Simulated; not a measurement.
Species: Os4+. Configuration: [Xe] 4f14 5d4.

All-electron calculation, Dirac Kohn-Sham, XLYP, spin-unpolarised, spherical densities, point nucleus; open shells are shared between the two j in proportion to 2j + 1. Program: a radial shooting solver on a logarithmic mesh with Libxc functionals.

Energy parts (hartree):
total: -17280.1911
kinetic: 19623.3870
electron-nucleus: -43182.6343
Hartree: 6620.4872
exchange-correlation: -341.4310

Orbitals (lengths in bohr, moments of r in powers of bohr; r(max) is where P^2 peaks):
| orbital | occ. | eigenvalue (hartree) | r(max) | small-component weight |
|---|---|---|---|---|
| 1s1/2 | 2 | -2713.146 | 0.01102 | 8.27e-02 |
| 2s1/2 | 2 | -473.5742 | 0.06358 | 1.88e-02 |
| 2p1/2 | 2 | -453.4304 | 0.04709 | 1.89e-02 |
| 2p3/2 | 4 | -397.1283 | 0.05415 | 1.69e-02 |
| 3s1/2 | 2 | -111.4887 | 0.1790 | 6.23e-03 |
| 3p1/2 | 2 | -102.4916 | 0.1674 | 6.17e-03 |
| 3p3/2 | 4 | -90.21369 | 0.1818 | 5.61e-03 |
| 3d3/2 | 4 | -75.16702 | 0.1421 | 5.50e-03 |
| 3d5/2 | 6 | -72.50778 | 0.1460 | 5.34e-03 |
| 4s1/2 | 2 | -24.85198 | 0.4052 | 2.08e-03 |
| 4p1/2 | 2 | -21.07908 | 0.4043 | 1.98e-03 |
| 4p3/2 | 4 | -18.19385 | 0.4344 | 1.77e-03 |
| 4d3/2 | 4 | -12.00990 | 0.4294 | 1.57e-03 |
| 4d5/2 | 6 | -11.47560 | 0.4388 | 1.51e-03 |
| 5s1/2 | 2 | -5.02340 | 0.9124 | 4.95e-04 |
| 5p1/2 | 2 | -3.84792 | 0.9705 | 4.19e-04 |
| 4f5/2 | 6 | -3.64718 | 0.4030 | 1.12e-03 |
| 4f7/2 | 8 | -3.54381 | 0.4078 | 1.10e-03 |
| 5p3/2 | 4 | -3.38228 | 1.050 | 3.61e-04 |
| 5d3/2 | 1.6 | -1.79670 | 1.279 | 2.14e-04 |
| 5d5/2 | 2.4 | -1.74531 | 1.312 | 2.04e-04 |

The highest occupied level is 5d5/2 at -47.492 eV. For comparison, the ionisation energy in NIST's Atomic Spectra Database is 55 eV (theoretical). In exact Kohn-Sham theory the highest level is minus the ionisation energy, but local and semilocal functionals leave it too shallow, through self-interaction and a potential that decays too fast; potentials with the right tail come closer.

Beside tabulated values, note that spin-unpolarised runs miss the spin-polarisation part of the exchange energy of open shells.

The calculation behind this needed 0.21 s of wall time on one thread (processor not recorded).
